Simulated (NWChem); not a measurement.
System: C3H5FO2; SMILES CC1(F)OCO1

The following NWChem deck was run.

```
start job
memory heap 200 mb stack 900 mb global 1100 mb
geometry units angstroms noautosym nocenter noautoz
  C     -1.035849     1.391194     0.000000
  C      0.044857     0.352648     0.000000
  F      1.251607     0.972349     0.000000
  O     -0.016419    -0.603881     1.017416
  C     -0.026166    -1.583310     0.000000
  O     -0.016419    -0.603881    -1.017416
  H     -2.020453     0.907860     0.000000
  H     -0.935391     2.020906     0.894440
  H     -0.935391     2.020906    -0.894440
  H     -0.946284    -2.194833     0.000000
  H      0.872509    -2.227552     0.000000
end
basis spherical
  C library 6-31g*
  F library 6-31g*
  O library 6-31g*
  H library 6-31g*
end
dft
  xc hfexch
  iterations 150
  mulliken
end
task dft energy
esp
  recalculate
  probe 0.07
  range 0.3
  factor 1.0
  spacing 0.02
end
task esp
```

Output (shortened):

```
             Northwest Computational Chemistry Package (NWChem) 7.3.0
             --------------------------------------------------------

                             Geometry "geometry" -> ""
                             -------------------------

 Output coordinates in angstroms (scale by  1.889725989 to convert to a.u.)

  No.       Tag          Charge          X              Y              Z
 ---- ---------------- ---------- -------------- -------------- --------------
    1 C                    6.0000    -1.03584900     1.39119400     0.00000000
    2 C                    6.0000     0.04485700     0.35264800     0.00000000
    3 F                    9.0000     1.25160700     0.97234900     0.00000000
    4 O                    8.0000    -0.01641900    -0.60388100     1.01741600
    5 C                    6.0000    -0.02616600    -1.58331000     0.00000000
    6 O                    8.0000    -0.01641900    -0.60388100    -1.01741600
    7 H                    1.0000    -2.02045300     0.90786000     0.00000000
    8 H                    1.0000    -0.93539100     2.02090600     0.89444000
    9 H                    1.0000    -0.93539100     2.02090600    -0.89444000
   10 H                    1.0000    -0.94628400    -2.19483300     0.00000000
   11 H                    1.0000     0.87250900    -2.22755200     0.00000000

 Effective nuclear repulsion energy (a.u.)     267.2460212329

  xc_inp: hfexch multiplicative factor not found.

                                 NWChem DFT Module
                                 -----------------

 Summary of "ao basis" -> "ao basis" (spherical)
 ------------------------------------------------------------------------------
       Tag                 Description            Shells   Functions and Types
 ---------------- ------------------------------  ------  ---------------------
 C                           6-31g*                  6       14   3s2p1d
 F                           6-31g*                  6       14   3s2p1d
 O                           6-31g*                  6       14   3s2p1d
 H                           6-31g*                  2        2   2s

            General Information
            -------------------
          SCF calculation type: DFT
          Wavefunction type:  closed shell.
          No. of atoms     :    11
          No. of electrons :    48
           Alpha electrons :    24
            Beta electrons :    24
          Charge           :     0
          Spin multiplicity:     1
          Use of symmetry is: off; symmetry adaption is: off
          Maximum number of iterations: 150
          AO basis - number of functions:    94
                     number of shells:    46
          Convergence on energy requested:  1.00D-06
          Convergence on density requested:  1.00D-05
          Convergence on gradient requested:  5.00D-04

              XC Information
              --------------
                     Hartree-Fock (Exact) Exchange  1.000

      Superposition of Atomic Density Guess
      -------------------------------------

 Sum of atomic energies:        -364.35296163

      Non-variational initial energy
      ------------------------------

 Total energy =    -367.419261
 1-e energy   =   -1031.366368
 2-e energy   =     396.701086
 HOMO         =      -0.318779
 LUMO         =       0.141335

     ---------------------------------------------
      Total Density - Mulliken Population Analysis
     ---------------------------------------------

    Atom       Charge   Shell Charges
 -----------   ------   -------------------------------------------------------
    1 C    6     6.75   2.00  0.72  2.09  0.67  1.24  0.03
    2 C    6     4.63   2.00  0.64  1.31  0.25  0.30  0.12
    3 F    9     9.51   2.00  0.94  3.42  1.02  2.12  0.01
    4 O    8     8.78   2.00  0.93  3.04  0.95  1.83  0.02
    5 C    6     5.57   2.00  0.68  1.59  0.54  0.68  0.08
    6 O    8     8.78   2.00  0.93  3.04  0.95  1.83  0.02
    7 H    1     0.77   0.46  0.31
    8 H    1     0.76   0.46  0.30
    9 H    1     0.76   0.46  0.30
   10 H    1     0.84   0.49  0.35
   11 H    1     0.85   0.49  0.36

   convergence    iter        energy       DeltaE   RMS-Dens  Diis-err
 ---------------- ----- ----------------- --------- --------- ---------
 d= 0,ls=0.0,diis     1   -365.5023211786 -6.33D+02  7.98D-03  1.29D+00
 d= 0,ls=0.0,diis     2   -365.6138083551 -1.11D-01  3.00D-03  3.87D-01
 d= 0,ls=0.0,diis     3   -365.6487892314 -3.50D-02  8.20D-04  7.62D-03
 d= 0,ls=0.0,diis     4   -365.6500966390 -1.31D-03  2.36D-04  5.26D-04
 d= 0,ls=0.0,diis     5   -365.6501810510 -8.44D-05  8.67D-05  3.05D-05
  Resetting Diis
 d= 0,ls=0.0,diis     6   -365.6501886025 -7.55D-06  2.07D-05  1.62D-06
 d= 0,ls=0.0,diis     7   -365.6501890225 -4.20D-07  4.14D-06  1.98D-07

         Total DFT energy =     -365.650189022538
      One electron energy =    -1033.477981467162
           Coulomb energy =      444.560358298478
    Exchange-Corr. energy =      -43.978587086769
 Nuclear repulsion energy =      267.246021232915

 Numeric. integr. density =        0.000000000000

                       DFT Final Molecular Orbital Analysis
                       ------------------------------------

 Vector   22  Occ=2.000000D+00  E=-5.189881D-01
              MO Center= -1.3D-02, -5.2D-01,  1.8D-13, r^2= 1.9D+00
   Bfn.  Coefficient  Atom+Function         Bfn.  Coefficient  Atom+Function
  ----- ------------  ---------------      ----- ------------  ---------------
    47      0.370033   4 O  pz               75      0.370033   6 O  pz
    51      0.283185   4 O  pz               79      0.283185   6 O  pz
    45     -0.239363   4 O  px               73      0.239363   6 O  px
    49     -0.184224   4 O  px               77      0.184224   6 O  px
    19     -0.173396   2 C  pz               33      0.163180   3 F  pz

 Vector   23  Occ=2.000000D+00  E=-5.148124D-01
              MO Center= -2.0D-02, -4.0D-01, -2.0D-14, r^2= 2.2D+00
   Bfn.  Coefficient  Atom+Function         Bfn.  Coefficient  Atom+Function
  ----- ------------  ---------------      ----- ------------  ---------------
    45      0.373287   4 O  px               73     -0.373287   6 O  px
    49      0.290607   4 O  px               77     -0.290607   6 O  px
    47      0.236030   4 O  pz               75      0.236030   6 O  pz
    51      0.180522   4 O  pz               79      0.180522   6 O  pz
     5      0.125151   1 C  pz               19     -0.101362   2 C  pz

 Vector   24  Occ=2.000000D+00  E=-4.519286D-01
              MO Center= -3.5D-02, -7.6D-01,  1.5D-13, r^2= 2.8D+00
   Bfn.  Coefficient  Atom+Function         Bfn.  Coefficient  Atom+Function
  ----- ------------  ---------------      ----- ------------  ---------------
    45      0.345428   4 O  px               73      0.345428   6 O  px
    49      0.273547   4 O  px               77      0.273547   6 O  px
    59     -0.235146   5 C  px               94     -0.198628  11 H  s
    93     -0.185342  11 H  s                92      0.174698  10 H  s
     4     -0.164777   1 C  py               91      0.158968  10 H  s

 Vector   25  Occ=0.000000D+00  E= 2.416062D-01
              MO Center= -1.8D-01, -6.1D-01,  2.5D-12, r^2= 4.2D+00
   Bfn.  Coefficient  Atom+Function         Bfn.  Coefficient  Atom+Function
  ----- ------------  ---------------      ----- ------------  ---------------
    65      0.985238   5 C  pz               48     -0.781188   4 O  s
    76      0.781188   6 O  s                88     -0.586311   8 H  s
    90      0.586311   9 H  s                 9      0.445348   1 C  pz
    23      0.386905   2 C  pz               19      0.295171   2 C  pz
    61      0.286725   5 C  pz               51      0.250951   4 O  pz

 Vector   26  Occ=0.000000D+00  E= 2.421350D-01
              MO Center= -8.4D-01, -6.0D-01, -2.3D-14, r^2= 6.6D+00
   Bfn.  Coefficient  Atom+Function         Bfn.  Coefficient  Atom+Function
  ----- ------------  ---------------      ----- ------------  ---------------
     6      1.403310   1 C  s                62      1.164980   5 C  s
    92     -1.155368  10 H  s                86     -1.046934   7 H  s
    94     -0.969358  11 H  s                64     -0.842223   5 C  py
    88     -0.615947   8 H  s                90     -0.615947   9 H  s
     7     -0.524495   1 C  px               48      0.219876   4 O  s

 Vector   27  Occ=0.000000D+00  E= 2.599937D-01
              MO Center= -5.4D-01,  7.6D-02,  9.3D-13, r^2= 8.1D+00
   Bfn.  Coefficient  Atom+Function         Bfn.  Coefficient  Atom+Function
  ----- ------------  ---------------      ----- ------------  ---------------
     6      1.911789   1 C  s                62     -1.642484   5 C  s
    88     -1.045855   8 H  s                90     -1.045855   9 H  s
    94      1.005181  11 H  s                92      0.873526  10 H  s
    86     -0.514936   7 H  s                 8      0.489518   1 C  py
    22     -0.366855   2 C  py               64      0.224511   5 C  py

     ---------------------------------------------
      Total Density - Mulliken Population Analysis
     ---------------------------------------------

    Atom       Charge   Shell Charges
 -----------   ------   -------------------------------------------------------
    1 C    6     6.55   2.00  0.65  2.09  0.69  1.08  0.05
    2 C    6     4.88   2.00  0.69  1.75  0.12  0.17  0.16
    3 F    9     9.44   2.00  0.93  3.29  1.07  2.14  0.02
    4 O    8     8.68   2.00  0.89  2.89  1.02  1.84  0.04
    5 C    6     5.71   2.00  0.67  1.88  0.48  0.56  0.11
    6 O    8     8.68   2.00  0.89  2.89  1.02  1.84  0.04
    7 H    1     0.81   0.52  0.29
    8 H    1     0.80   0.52  0.28
    9 H    1     0.80   0.52  0.28
   10 H    1     0.82   0.54  0.29
   11 H    1     0.82   0.54  0.28

     -------------------------------------------
      Total Density - Lowdin Population Analysis
     -------------------------------------------

    Atom       Charge   Shell Charges
 -----------   ------   -------------------------------------------------------
    1 C    6     6.37   1.99  0.55  1.90  0.44  1.41  0.08
    2 C    6     5.68   1.98  0.49  1.59  0.34  0.93  0.35
    3 F    9     9.18   1.99  0.93  3.19  0.82  2.22  0.03
    4 O    8     8.28   1.99  0.85  2.78  0.67  1.93  0.06
    5 C    6     5.90   1.99  0.53  1.71  0.41  1.05  0.22
    6 O    8     8.28   1.99  0.85  2.78  0.67  1.93  0.06
    7 H    1     0.86   0.49  0.36
    8 H    1     0.85   0.49  0.36
    9 H    1     0.85   0.49  0.36
   10 H    1     0.88   0.52  0.37
   11 H    1     0.88   0.51  0.36

     Multipole analysis of the density
     ---------------------------------

     L   x y z        total         alpha         beta         nuclear
     -   - - -        -----         -----         ----         -------
     0   0 0 0     -0.000000    -24.000000    -24.000000     48.000000

     1   1 0 0     -0.673402     -1.219015     -1.219015      1.764628
     1   0 1 0     -0.329317     -0.712229     -0.712229      1.095142
     1   0 0 1      0.000000      0.000000      0.000000      0.000000

     2   2 0 0    -25.807256    -62.980559    -62.980559    100.153863
     2   1 1 0     -1.523458      4.010769      4.010769     -9.544995
     2   1 0 1      0.000000      0.000000      0.000000      0.000000
     2   0 2 0    -20.932837   -118.518687   -118.518687    216.104537
     2   0 1 1     -0.000000     -0.000000     -0.000000      0.000000
     2   0 0 2    -28.750322    -46.804373    -46.804373     64.858423

                     NWChem Electrostatic Potential Fit Module
                     -----------------------------------------

 Atom parameters

 Number of atoms is                                   11
 Number of basis functions is                         94

 Grid parameters

 Maximum number of grid points is                  40731
 Number of grid points is                          40730
 Grid range                                     0.300000 nm
 Grid spacing                                   0.020000 nm
 Probe radius                                   0.070000 nm
 Atom radius factor                             1.000000

 Atomic radii

    1    0.100000
    6    0.147000
    8    0.136000
    9    0.128000
 FASTESP  F
  using M.O. file = ./job.movecs

    Atom              Coordinates                           Charge

                                                  ESP

    1 C    -0.103585    0.139119    0.000000   -0.429513
    2 C     0.004486    0.035265    0.000000    1.181149
    3 F     0.125161    0.097235    0.000000   -0.378563
    4 O    -0.001642   -0.060388    0.101742   -0.673567
    5 C    -0.002617   -0.158331    0.000000    0.700882
    6 O    -0.001642   -0.060388   -0.101742   -0.673808
    7 H    -0.202045    0.090786    0.000000    0.100064
    8 H    -0.093539    0.202091    0.089444    0.113522
    9 H    -0.093539    0.202091   -0.089444    0.113676
   10 H    -0.094628   -0.219483    0.000000   -0.034544
   11 H     0.087251   -0.222755    0.000000   -0.019297
                                            ------------
                                                0.000000

 Dipole moment                                  0.776238

 Quadrupole moment Qxx                         -3.071094
                   Qyy                         13.190053
                   Qzz                        -10.118959

 RMS deviation kJ/mol                           0.047960

 RRMS %                                        21.325725
```

Level: Hartree-Fock/6-31G* (spherical d). The geometry was optimised at PBE0/def2-SVP.
